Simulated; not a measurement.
Values are calculated unless marked as measured or tabulated.
Th67+, configuration [Ar] 3d5. Level of theory: Dirac Kohn-Sham, BLYP, spin-unpolarised, spherical densities, finite nucleus; open shells fill j = l - 1/2 first; Fermi nuclear charge, rms radius 5.7848 fm (a radial shooting solver on a logarithmic mesh with Libxc functionals).

Normalised radial functions P(r) = r R(r) (large component), r in bohr:

```
   r/bohr * 3p3/2, o 4p1/2 (the largest magnitude, 2.81, reaches the edge; | marks zero, & curves that meet)
 0.001598                             *o
 0.002015                             *o
 0.002541                             |&
  0.00323                             |*o
 0.004074                             |*o
 0.005138                             | *o
 0.006479                             |  *o
 0.008237                             |   *o
  0.01039                             |     &
   0.0131                             |      o*
  0.01652                             |        o *
    0.021                             |         o  *
  0.02649                             |         o     *
   0.0334                             |        o       *
  0.04212                             |     o        *
  0.05355                             o         *
  0.06753                       o     |*
  0.08517                 o*          |
   0.1083       *       o             |
   0.1365  *                  o       |
   0.1722    *                        |   o
   0.2172            *                |               o
   0.2761                     *       |                     o
   0.3482                          *  |                o
   0.4391                            *|        o
   0.5537                             *  o
   0.7039                             &
   0.8877                             &
```

3p3/2: eigenvalue -8333.2 eV, 1 radial node at r = 0.0685 bohr, <r> = 0.152 bohr, 90 % of the charge inside 0.227 bohr. 4p1/2 (empty): eigenvalue -4762.8 eV, 2 radial nodes at r = 0.0541, 0.160 bohr, <r> = 0.276 bohr, 90 % of the charge inside 0.397 bohr.

Timing: the run behind this took 0.08 s on one thread (processor not recorded).
